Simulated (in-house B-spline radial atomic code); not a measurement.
The outermost shell (largest non-relativistic mean radius) with and without relativity; Dirac values are averaged over j. Computed with a radial B-spline atomic code at the basis-set limit: non-relativistic Hartree-Fock and Dirac-Hartree-Fock, averages of the configuration (point nuclei without relativity, finite nuclei with it).

For ions that NIST doesn't list, the configuration is carried over from the isoelectronic series.

```
 ion       configuration  outermost shell  radius non-relativistic (bohr)  radius Dirac (bohr)  radius change (%)  level non-relativistic (eV)  level Dirac (eV)  spin-orbit splitting (eV)
 F2+        [He] 2s2 2p3               2s                         0.91922              0.91804           -0.12886                      -79.768           -79.881                          -
Mg2+        [He] 2s2 2p6               2s                         0.69036              0.68867           -0.24558                     -121.987           -122.36                          -
Sc2+            [Ar] 3d1                ?                               ?                    ?                  ?                            ?                 ?                          ?
Cu2+            [Ar] 3d9               3d                         0.90013              0.90423            0.45498                      -40.046            -39.73                    0.34743
Tb2+            [Xe] 4f9               5p                          1.6264               1.5766            -3.0638                      -43.033           -44.609                     4.6777
Yb2+           [Xe] 4f14               5p                           1.516               1.4554            -3.9927                      -46.148           -48.524                     6.4707
Pb2+  [Xe] 4f14 5d10 6s2                ?                               ?                    ?                  ?                            ?                 ?                          ?
Fm2+           [Rn] 5f12               6p                          1.7297               1.5847            -8.3794                      -41.557           -47.543                     16.411
Cn2+   [Rn] 5f14 6d9 7s1               7s                          2.9597               2.2547             -23.82                      -22.023           -31.347                          -
```

**Question.** Fill in the row of Sc2+.

**Answer.** outermost shell: 3d; radius non-relativistic (bohr): 1.5436; radius Dirac (bohr): 1.552; radius change (%): 0.54778; level non-relativistic (eV): -24.612; level Dirac (eV): -24.453; spin-orbit splitting (eV): 0.02478.

**Question.** Fill in the row of Pb2+.

**Answer.** outermost shell: 6s; radius non-relativistic (bohr): 2.5062; radius Dirac (bohr): 2.2338; radius change (%): -10.869; level non-relativistic (eV): -26.317; level Dirac (eV): -30.173.

Time and hardware: 18 timed runs behind this needed 0.02 to 2.3 s of wall time each (median 0.53 s), on one thread (processor not recorded).
